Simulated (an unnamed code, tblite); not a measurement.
Forces on SiH(NMeEt)3 (C₉H₂₅N₃Si) at its PBE-D4/def2-SVP geometry. Total charge 0; singlet.

The xTB rows come from tblite.

GFN1-xTB (tblite), largest force 1.33 eV/Å:

```xyz
38
positions Å, forces eV/Å
Si   -0.063    0.062   -0.242   -0.269    0.224   -0.933
H    -0.462    0.399   -1.659    0.266   -0.227    0.932
N    -0.327    1.478    0.749   -0.025   -0.589   -0.656
C    -0.863    1.428    2.093   -0.444    0.321    1.207
C     0.074    2.789    0.257    0.799    0.716    0.169
C    -1.094    3.735   -0.049   -0.544    0.216   -0.065
H    -0.126    1.777    2.858   -0.341   -0.183   -0.502
H    -1.780    2.052    2.217    0.469   -0.268   -0.181
H    -1.143    0.385    2.343    0.186    0.488   -0.146
H     0.767    3.275    0.991   -0.443   -0.192   -0.280
H     0.678    2.645   -0.667   -0.353    0.015    0.320
H    -0.725    4.714   -0.420   -0.088   -0.580    0.177
H    -1.759    3.297   -0.822    0.376    0.200    0.412
H    -1.709    3.935    0.853    0.374   -0.167   -0.446
N     1.625   -0.395   -0.224   -0.794    0.324   -0.245
C     2.576    0.061    0.768    1.104    0.206    0.712
C     2.129   -1.318   -1.232    0.305   -1.042   -0.048
C     3.070   -0.682   -2.263    0.323    0.390   -0.298
H     2.998   -0.783    1.368   -0.294    0.403   -0.382
H     3.441    0.607    0.322   -0.481   -0.300    0.104
H     2.076    0.759    1.469    0.199   -0.375   -0.341
H     2.646   -2.177   -0.734   -0.130    0.484   -0.227
H     1.257   -1.766   -1.760    0.329    0.303    0.163
H     3.415   -1.433   -3.002   -0.279    0.329    0.435
H     2.554    0.134   -2.810    0.239   -0.435    0.311
H     3.973   -0.250   -1.784   -0.517   -0.244   -0.181
N    -1.052   -1.268    0.310    0.418    0.589   -0.509
C    -0.550   -2.378    1.094    0.104   -1.116    0.698
C    -2.483   -1.261    0.038   -0.917    0.178    0.549
C    -2.943   -2.325   -0.967    0.000   -0.444   -0.388
H    -1.018   -2.426    2.108    0.210    0.111   -0.583
H    -0.725   -3.367    0.608    0.023    0.554    0.148
H     0.544   -2.271    1.230   -0.540    0.001   -0.055
H    -3.052   -1.380    0.994    0.287   -0.080   -0.464
H    -2.759   -0.253   -0.346    0.182   -0.435    0.047
H    -4.038   -2.266   -1.134    0.591    0.083    0.141
H    -2.434   -2.185   -1.944   -0.247   -0.044    0.532
H    -2.717   -3.352   -0.612   -0.076    0.583   -0.127
```

GFN2-xTB (tblite), largest force 0.71 eV/Å:

```
Si 0.049 -0.030 0.135
H 0.166 -0.140 0.582
N 0.053 -0.131 -0.299
C -0.169 -0.052 0.319
C 0.505 -0.010 0.076
C -0.483 0.261 -0.078
H -0.316 -0.152 -0.496
H 0.504 -0.286 -0.197
H 0.226 0.608 -0.238
H -0.463 -0.221 -0.222
H -0.462 -0.024 0.502
H -0.139 -0.646 0.212
H 0.460 0.219 0.493
H 0.432 -0.178 -0.524
N -0.294 0.017 -0.177
C 0.214 0.162 0.253
C -0.154 -0.453 0.188
C 0.323 0.316 -0.321
H -0.282 0.368 -0.394
H -0.514 -0.319 0.110
H 0.215 -0.458 -0.472
H -0.110 0.518 -0.168
H 0.447 0.412 0.306
H -0.286 0.403 0.487
H 0.268 -0.522 0.388
H -0.594 -0.289 -0.224
N 0.030 0.265 -0.205
C 0.171 -0.266 0.168
C -0.170 0.325 0.360
C -0.066 -0.412 -0.368
H 0.172 0.114 -0.571
H 0.024 0.594 0.156
H -0.678 0.030 -0.120
H 0.335 -0.115 -0.428
H 0.294 -0.599 0.135
H 0.676 0.054 0.145
H -0.281 -0.037 0.645
H -0.103 0.674 -0.156
```

r2SCAN-D4/def2-TZVP (unnamed code), largest force 0.65 eV/Å:

```
Si 0.135 -0.113 0.490
H 0.089 -0.076 0.313
N 0.005 -0.503 -0.417
C -0.202 -0.001 0.420
C 0.435 0.182 -0.041
C -0.320 0.168 -0.034
H -0.296 -0.147 -0.384
H 0.437 -0.282 -0.101
H 0.147 0.484 -0.133
H -0.343 -0.225 -0.305
H -0.308 0.053 0.407
H -0.138 -0.467 0.169
H 0.341 0.197 0.378
H 0.327 -0.115 -0.435
N -0.603 0.242 -0.080
C 0.323 0.169 0.297
C -0.061 -0.464 -0.023
C 0.224 0.211 -0.198
H -0.221 0.345 -0.301
H -0.426 -0.265 0.169
H 0.215 -0.339 -0.337
H -0.209 0.413 -0.205
H 0.387 0.237 0.225
H -0.183 0.325 0.355
H 0.231 -0.401 0.277
H -0.456 -0.225 -0.210
N 0.371 0.446 -0.298
C 0.159 -0.374 0.223
C -0.336 0.258 0.206
C -0.038 -0.282 -0.229
H 0.180 0.065 -0.470
H 0.062 0.488 0.195
H -0.519 -0.030 -0.068
H 0.277 0.019 -0.425
H 0.146 -0.467 0.143
H 0.506 0.003 0.095
H -0.237 -0.049 0.483
H -0.102 0.521 -0.150
```

Wall times with 38 atoms in the input: r2SCAN-D4/def2-TZVP single point in the unnamed code, 55 s on 4 threads, on Arm Neoverse N1. The hosts were shared, and the unnamed code was a development build.
